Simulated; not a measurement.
Input:

Input:
```yaml
crystal:
  periodic: [false, false, false]
  atoms:
    - {symbol: Hf, position_ang: [0.01859002, 0.00733445, -1.17560964]}
    - {symbol: H, position_ang: [-0.02146000, -0.02945624, 1.18346603]}
basis:
  gaussian:
    orbitals: def2-TZVP
hamiltonian:
  xc: b3lyp
  dispersion: d3bj
magnetization: {spin_polarized: true, initial_magnetization: 1}
relax: {f_tol: 0.002, max_steps: 150}
```

### Question
What final total energy does it print?

### Answer
-48.48376 Eh (B3LYP-D3(BJ)/def2-TZVP). The basis has 46 functions.

The spin state was set by rule; other spins were not relaxed.
